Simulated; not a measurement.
Reactions of C₂H₇InOS (`C[O][In]([CH3])[SH]`).

Calculated with an electronic-structure code (gas phase, PBE0-D4/def2-TZVP geometries, no zero-point term in ΔE). CBS: MP2 limit from def2 TZ/QZ plus the TZ coupled-cluster correction, frozen cores. This one scheme is used for every species. Functionals use def2-TZVPP. def2 core potentials past Kr. For Ga, In, Se outer-core shells are correlated without core-valence functions, which leaves a few kJ/mol of doubt a bond. Scalar relativity is left out up to krypton. One conformer a species, not always the lowest.

| reaction | ωB97M-V (kcal/mol) | HF/CBS(def2) (kcal/mol) | ωB97X-V (kcal/mol) | CCSD/CBS(def2) (kcal/mol) | CCSD(T)/CBS(def2) (kcal/mol) |
| --- | --- | --- | --- | --- | --- |
| `C[O][In]([CH3])[SH]` + `O[SiH](S)S` → `[CH3][In]([SH])[SH]` + `CO[SiH](O)S` | -27.9 | -33.1 | -27.1 | -27.8 | -26.8 |
| `C[O][In]([CH3])[SH]` + `CC(N)N` → `C[O][In]([CH3])[NH2]` + `CC(N)S` | 19.6 | 22.7 | 19.5 | 18.8 | 18.3 |
| `C[O][In]([CH3])[SH]` + `CC(N)S` → `C[O][InH][CH3]` + `NC(S)CS` | 33.9 | 38.1 | 33.8 | 35.8 | 35.3 |
| `C[O][In]([CH3])[SH]` + `NC[O][InH2]` → `C[O][In]([NH2])[SH]` + `CC[O][InH2]` | -4.1 | -4.8 | -4.4 | -5.7 | -5.7 |
| `C[O][In]([CH3])[SH]` + H–F → `C[O][In]([CH3])[F]` + H₂S | 4.3 | 2.4 | 3.1 | 5.3 | 5.7 |
| `C[O][In]([CH3])[SH]` + `C#CSS` → `C[O][In]([SH])[SH]` + `C#CSC` | -21.9 | -26.4 | -22.7 | -22.9 | -22.5 |
| `C[O][In]([CH3])[SH]` + `COC` → `C[O][In]([SH])[O]C` + `CC` | -13.6 | -15.0 | -14.2 | -15.4 | -15.6 |
| `C[O][In]([CH3])[SH]` + `BOC(C)C` → `C[O][In]([SH])[O]C(C)C` + `BC` | 27.7 | 28.2 | 26.6 | 26.4 | 26.0 |
| `C[O][In]([CH3])[SH]` + `O[Si](O)(O)F` → `C[O][In]([OH])[SH]` + `C[Si](O)(O)F` | 17.1 | 19.5 | 16.1 | 17.4 | 16.8 |
| `C[O][In]([CH3])[SH]` + `C[Se][GaH][F]` → `C[O][In]([F])[SH]` + `[CH3][GaH][Se]C` | 9.2 | 9.2 | 8.8 | 7.9 | 7.9 |

Largest T1 diagnostic: 0.016, for `NC[O][InH2]`.

Wall times of runs on species here (2 to 19 atoms): PBE0-D4/def2-TZVPP single point (30 runs), 0.15 to 8.5 s each on 2 to 4 threads, plus one NVIDIA H100 GPU for 4 of the runs; PBE0-D4/def2-TZVP vibrational analysis (26 runs), 1.2 s to 6.7 min each on 2 to 4 threads, plus one NVIDIA H100 GPU for 4 of the runs. They ran on various AMD EPYC, Arm Neoverse and Intel Xeon processors (where recorded). Some hosts and some GPUs were shared with other jobs. The program was a development build.
